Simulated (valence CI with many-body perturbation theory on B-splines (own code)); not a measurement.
Sensitivity of CI+MBPT for Bk²⁵⁺

Computed by relativistic CI+MBPT: four valence electrons over a frozen Dirac-Fock core [Xe] 4f14, radial functions for each j: 6 s, 6 p, 5 d, 5 f, 1 g, with the one-electron correlation potential Σ1 (screened to all orders), the two-electron term Σ2, the three-electron term Σ3, Breit, model QED; selected single and double excitations, second order for the rest, scaled by the run's own slope (own B-spline code, finite nucleus).

No measured levels were compared; by estimate terms of the open shell hold to 2 to 4 % of their energy, and close levels can change places. Only levels of the ground parity were solved; by the run's estimate the other parity begins above the list, which can be wrong where configurations are misplaced.

The reference run has the lowest level (5d3/2^4) J=0 and an ionisation energy of 701.918 eV. Its largest variational space holds 8791 state functions.

Levels are named by their leading jj configuration (3d3/2^4 stands for four electrons in 3d with j = 3/2), which in mixed levels can hold well under half, so a name can repeat and another be missing. Letters in brackets count levels of one name in rising energy.

Changed runs:
A. scale of Σ2 1 → 0.8
B. scale of Σ1 1 → 0; scale of Σ2 1 → 0; three-electron term on → off
C. Davidson tolerance 2e-05 → 0.0003; hole-hole ladder in Σ2 on → off
D. start configuration 5d4 → 6d4 (bad on purpose)

Excitation energies of the reference run in cm⁻¹, and shifts in cm⁻¹:

| Level | Reference | A | B | C |
| --- | --- | --- | --- | --- |
| (5d3/2^3 5d5/2) J=1 | 103659 | -84 | -2141 | -1250 |
| (5d3/2^3 5d5/2) J=4 | 129690 | +286 | +122 | -1704 |
| (5d3/2^3 5d5/2) J=2 | 132241 | +122 | -863 | -900 |
| (5d3/2^3 5d5/2) J=3 | 139004 | +273 | +111 | -1107 |
| (5d3/2^2 5d5/2^2) J=0 [a] | 225886 | -307 | -4308 | -957 |
| (5d3/2^2 5d5/2^2) J=2 [a] | 227179 | -104 | -3351 | -1485 |
| (5d3/2^2 5d5/2^2) J=4 [a] | 232851 | +71 | -2656 | -2506 |
| (5d3/2^2 5d5/2^2) J=3 [a] | 234766 | +80 | -2349 | -2096 |
| (5d3/2^2 5d5/2^2) J=5 | 244895 | +358 | -924 | -3067 |
| (5d3/2^2 5d5/2^2) J=1 | 251552 | -35 | -2824 | -783 |
| (5d3/2^2 5d5/2^2) J=6 | 252574 | +525 | -217 | -3624 |
| (5d3/2^2 5d5/2^2) J=3 [b] | 259116 | +238 | -1178 | -1251 |
| Ionisation energy (eV) | 701.918 | -0.327 | -3.940 | -0.312 |

Run D: It gave no result: the start configuration must fill the lowest shells above the core. The program said: "6d is not the lowest shell of its kind above the core".

Timing: 4 of the runs behind this needed 51 to 52 s of wall time each, on one thread of Arm Neoverse V2. The hosts were shared with other jobs, which can slow a run.
